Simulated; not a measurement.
`B[Si](B)(C)[SiH3]` + `CCN` → `BNCC` + `B[SiH](C)[SiH3]` at 600 K and 1 bar (cleavage of the B–Si bond).

Program: an electronic-structure code. Geometries: PBE0-D4/def2-TZVP. ΔE: electronic, gas phase. CBS: MP2 limit from def2 TZ/QZ plus the TZ coupled-cluster correction, frozen cores. Each species was taken in one conformer, which may not be the lowest. Close contacts that the SMILES don't draw, and that count in the energies: H···B 1.31 Å in `B[Si](B)(C)[SiH3]`.

```csv
species,CCSD(T)/CBS energy (Eh),H − E (kJ/mol),S (J/(mol·K))
`B[Si](B)(C)[SiH3]`,-671.76307,362.2,509.7
`CCN`,-135.01652,286.3,335.4
`BNCC`,-160.44809,329.4,380.8
`B[SiH](C)[SiH3]`,-646.38404,312.6,486.6
```

H − E and S are ideal-gas, rigid-rotor, harmonic terms from PBE0-D4/def2-TZVP, for one conformer and one mirror image of each species. 1 Eh = 2625.50 kJ/mol, R = 8.31446 J/(mol·K).

Q: By hand: ΔE, ΔH, ΔS and ΔG.

A: ΔE = (-160.44809) + (-646.38404) − (-671.76307) − (-135.01652) = -0.05254 Eh = -137.9 kJ/mol. Δ(H − E) = 329.4 + 312.6 − 362.2 − 286.3 = -6.5, so ΔH = -144.4 kJ/mol. ΔS = 380.8 + 486.6 − 509.7 − 335.4 = 22.3 J/(mol·K). ΔG = -144.4 − 600 × (22.3)/1000 = -157.8 kJ/mol.

Q: By hand: the equilibrium constant, and the temperature at which ΔG would vanish if ΔH and ΔS stayed fixed.

A: log₁₀ K = −ΔG/(RT ln 10) = 13.7. ΔH and −TΔS have one sign here, so there is no such temperature.

ΔH outweighs TΔS. A doubt of 5 kJ/mol in ΔE shifts log₁₀ K by 0.4 here. Other conformers and mirror images would add mixing entropy, several J/(mol·K) or more a flexible species. These are equilibria of isolated gas molecules and say nothing of rates. Largest T1 diagnostic: 0.013 (customary marks: 0.02 for closed shells, 0.045 for open ones).

Wall-clock times of runs on species here (10 to 15 atoms): PBE0-D4/def2-TZVP relaxation (4 runs), 7.5 to 53 s each; PBE0-D4/def2-TZVP vibrational analysis (4 runs), 47 s to 3.2 min each. They ran on 2 to 4 threads of Arm Neoverse V1 (where recorded). Some hosts were shared, so the times are rough. The program was a development build.
